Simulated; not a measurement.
Cu(C2H4)F (C₂H₄CuF). The state is a singlet with charge 0. Geometry relaxed at B3LYP-D4/def2-SVP.

```xyz
8

Cu    0.858    0.831    0.462
C     0.056   -0.909   -0.262
C    -0.916    0.064   -0.204
H     0.594   -1.118   -1.193
H     0.171   -1.645    0.540
H    -1.601    0.131    0.647
H    -1.179    0.658   -1.086
F     2.017    1.989    1.096
```

**Question.** Estimate the harmonic wavenumbers at RKS B3LYP-D4/def2-SVP (unscaled). Is this a minimum?

**Answer.** 97, 136, 349, 360, 489, 653, 811, 952, 958, 991, 1207, 1299, 1437, 1584, 3119, 3128, 3212, 3231 cm⁻¹. Yes, no mode is imaginary beyond noise. Zero-point energy 143.6 kJ/mol. Run time 95 s (2 threads of Arm Neoverse V1 on a shared host).
